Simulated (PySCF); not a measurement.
**Vertical excitation energies**

C6H13OP.
SMILES: `C=CC[P@@](C)(=O)CC`

The calculation used PySCF 2.14.0, density-fitted response routines, TDDFT wB97X-D/def2-SVPD, vertical, gas phase, core orbitals frozen in the response. Isolated species at its PBE0-D3(BJ)/def2-SVP geometry (one conformer only). Torsions of this conformer, `[CH2:1]=[CH:2][CH2:3][P@@:4]([CH3:5])(=[O:6])[CH2:7][CH3:8]`: C1–C2–C3–P4 118°, C2–C3–P4–C5 -69°, C3–P4–C7–C8 -74°.

| state | E (eV) | E (kJ/mol) | λ (nm) | f | \|μ\| (D) | main configurations (H = HOMO, L = LUMO) |
| --- | --- | --- | --- | --- | --- | --- |
| S1 | 6.76 | 652 | 183.4 | 0.216 | 2.90 | H→L (95%) |
| S2 | 7.22 | 696 | 171.8 | 0.033 | 1.09 | H-1→L (74%) |
| S3 | 7.26 | 701 | 170.7 | 0.029 | 1.02 | H→L+1 (68%) |
| S4 | 7.60 | 733 | 163.2 | 0.205 | 2.67 | H-2→L (68%) |
| S5 | 7.66 | 739 | 161.8 | 0.043 | 1.21 | H-1→L+1 (62%), H-1→L (11%) |
| S6 | 7.80 | 752 | 159.0 | 0.072 | 1.56 | H-2→L+1 (22%), H-2→L (18%), H→L+2 (13%) |
| S7 | 8.03 | 774 | 154.5 | 0.0021 | 0.26 | H→L+4 (43%), H→L+3 (18%) |
| S8 | 8.17 | 788 | 151.8 | 0.014 | 0.68 | H→L+2 (38%), H→L+6 (16%) |
| S9 | 8.22 | 793 | 150.8 | 0.0025 | 0.28 | H-6→L (28%), H-5→L (22%), H-3→L (22%) |
| S10 | 8.30 | 801 | 149.3 | 0.0060 | 0.44 | H→L+6 (14%), H-1→L+2 (13%), H-1→L+3 (12%) |

Triplets, Tamm–Dancoff:

| state | E (eV) | λ (nm) | main configurations (H = HOMO, L = LUMO) |
| --- | --- | --- | --- |
| T1 | 4.41 | 281.2 | H→L (52%), H-2→L (36%) |
| T2 | 6.90 | 179.7 | H→L (34%), H-2→L (31%), H→L+1 (11%) |
| T3 | 7.05 | 175.8 | H-1→L (61%), H-1→L+6 (11%), H-1→L+1 (9%) |
| T4 | 7.25 | 171.0 | H→L+1 (58%), H-2→L (14%) |

The lowest singlet comes at 183 nm (652 kJ/mol) in the vacuum ultraviolet; it is strong; its leading configuration is HOMO→LUMO (95%). The lowest level is also the most intense of those listed (f = 0.216). Löwdin shares by element: HOMO carbon 44% or more, oxygen 31% (atoms not listed hold the other 24%); LUMO carbon 68% or more, hydrogen 6% or more (atoms not listed hold the other 26%). Of the 10 states listed, 7 reach f = 0.01 and none stays under 0.0005. The oscillator strengths of these states sum to 0.622; summed over the whole spectrum of an exact calculation they would give the number of electrons, 72 (Thomas–Reiche–Kuhn). Orbital energies (eV): HOMO-3 -11.58, HOMO-2 -9.90, HOMO-1 -9.40, HOMO -9.04, LUMO 1.72, LUMO+1 2.04, LUMO+2 2.63. No computed singlet lies in the visible range (380 to 750 nm); the lowest, at 183 nm, stands 3.50 eV above its violet end (3.26 eV). The vertical ionisation energy (ΔSCF) is 9.14 eV, 0.83 eV above S10. Singlets were solved by full linear response, triplets in the Tamm–Dancoff approximation.

Time and hardware: the TDDFT wB97X-D/def2-SVPD run behind this (21 atoms in its input) took 7.8 min on one thread of Arm Neoverse V2, with a peak memory of 1.3 GiB. The host was shared with other jobs.
